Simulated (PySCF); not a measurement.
Simulated C 1s region for `C=C[BH2-]C`, binding energy against the vacuum level.

Every computed line was given a Gaussian of 0.5 eV full width at half maximum and an area set by the number of equivalent atoms; the highest printed point is 100. The calculation used delta-SCF UKS SCAN, pcX-2 on the ionised atom, pcseg-1 elsewhere, spin-free X2C (PySCF 2.14.0).

binding energy (eV), intensity and a bar:
```
    283.7          0 
    283.8          1 
    283.9          3 #
    284.0          8 ##
    284.1         20 ######
    284.2         40 ############
    284.3         65 ####################
    284.4         88 ##########################
    284.5        100 ##############################
    284.6         96 #############################
    284.7         80 ########################
    284.8         58 #################
    284.9         36 ###########
    285.0         19 ######
    285.1          9 ###
    285.2          3 #
    285.3          1 
    285.4          0
```

Q: How many maxima does the curve show, and how many computed lines lie under it?

A: The curve has 1 maximum (at 284.5 eV). Under it lie 3 lines from 3 inequivalent carbon sites. At this width some lines have no maximum of their own.

Q: Decompose the envelope and assign each component. Numbering: `[CH2:1]=[CH:2][BH2-:3][CH3:4]`.

A: 
| position (eV) | relative area | line | atoms | environment |
| --- | --- | --- | --- | --- |
| 284.44 | 1 | C 1s | C4 | sp3 carbon bound to boron |
| 284.47 | 1 | C 1s | C2 | alkene CH carbon |
| 284.72 | 1 | C 1s | C1 | terminal =CH2 carbon |

Lowest listed C 1s: C4, bonded to 3 H and B. Highest, 0.28 eV above it: C1, bonded to C (double bond) and 2 H. Summing the Pauling electronegativity differences to the bonded atoms, each weighted by its formal bond order, gives -1.56 for the lowest site and -0.70 for the highest; no listed site has a larger sum than the highest. The values 284.44 and 284.47 eV lie too close for their order to be trusted.

Shake-up satellites, vibrational structure and lifetime widths aren't simulated. The unrestricted hole states depart most from a pure doublet (⟨S²⟩ = 0.75; over 0.85 named) for C 1s of C2 (0.88), which makes this value less certain. The species carries charge -1, so core ionisation leaves a neutral species. The basis sets have no added diffuse functions. The structure is a single PBE0-D3(BJ)/def2-SVP conformer in the gas phase; no vibrational or solvent corrections. The geometry's basis has no diffuse functions, a weakness for an anion.

Shape of the structure used: `[CH2:1]=[CH:2][BH2-:3][CH3:4]`: C1–C2–B3–C4 -125°.

Time and hardware: the PySCF run behind this (12 atoms in its input) took 30 s of wall time on one thread (processor not recorded).
